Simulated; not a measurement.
Values are calculated unless marked as measured or tabulated.
Problem. Coulomb parameter of the 5f shell of the uranium ion U2+ in the model configuration [Rn] 5f3 7s1, as a second difference U = [E(n + 0.5) + E(n - 0.5) - 2 E(n)] / (0.5)^2 with all orbitals relaxed. "Bare": the charge of the atom changes with n. "Screened": the 7s shell takes up the change at fixed total charge, which measures U(5f,5f) + U(7s,7s) - 2 U(5f,7s). Code: a radial shooting solver on a logarithmic mesh with Libxc functionals. Model: Dirac Kohn-Sham, PBEsol, spin-unpolarised, spherical densities, point nucleus; open shells are shared between the two j in proportion to 2j + 1. Estimate both.

Solution. U(bare) = 12.294 eV, U(screened by 7s) = 3.135 eV.

Timing: 5 timed runs behind this took 0.25 s of wall time each, on one thread (processor not recorded).
